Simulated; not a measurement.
`C/[C]([GeH3])=C\F` and `F/C=[CH]/[GeH3]` differ in one atom or group.

PBE0-D4/def2-TZVP geometries, multiplicity 1.

Scalar relativity is left out up to krypton.

```tsv
property	`C/[C]([GeH3])=C\F`
LUMO energy (B3LYP/def2-TZVPP) / eV	-0.05
HOMO energy (ωB97M-V/def2-TZVPP) / eV	-9.58
HOMO energy (PBE0/def2-TZVPP) / eV	-7.37
size of the dipole moment (PBE/def2-TZVPP) / D	0.68
LUMO energy (PBE/def2-TZVPP) / eV	-0.81
HOMO–LUMO gap (B3LYP/def2-TZVPP) / eV	7.10
```

Problem. Give the same properties after the change, and the shifts. (An estimate is asked.)

Solution. The calculation gave: 
| property | `F/C=[CH]/[GeH3]` | shift |
| --- | --- | --- |
| LUMO energy (B3LYP/def2-TZVPP) / eV | -0.36 | -0.31 |
| HOMO energy (ωB97M-V/def2-TZVPP) / eV | -9.99 | -0.41 |
| HOMO energy (PBE0/def2-TZVPP) / eV | -7.77 | -0.40 |
| size of the dipole moment (PBE/def2-TZVPP) / D | 0.74 | 0.06 |
| LUMO energy (PBE/def2-TZVPP) / eV | -1.11 | -0.30 |
| HOMO–LUMO gap (B3LYP/def2-TZVPP) / eV | 7.19 | 0.09 |

With PBE0 the HOMO falls by 0.40 eV and the LUMO falls by 0.30 eV, so the gap widens by about 0.10 eV. PBE moves the HOMO by -0.37 eV and ωB97M-V by -0.41 eV. Dipoles are sizes alone; their direction can turn.

B3LYP here is the variant with VWN-RPA as its local correlation; programs differ in this.

Positive LUMOs are unbound, so they and the gaps depend on the basis.

Wall-clock times of runs on species here (9 to 12 atoms): PBE0-D4/def2-TZVPP single point (2 runs), 1.7 to 4 s each; wB97M-V/def2-TZVPP single point (2 runs), 7 to 15 s each; PBE0-D4/def2-TZVP relaxation (2 runs), 13 to 83 s each. They ran on 4 threads of Arm Neoverse V1 or Arm Neoverse V2. The hosts were shared with other jobs. The program was a development build.
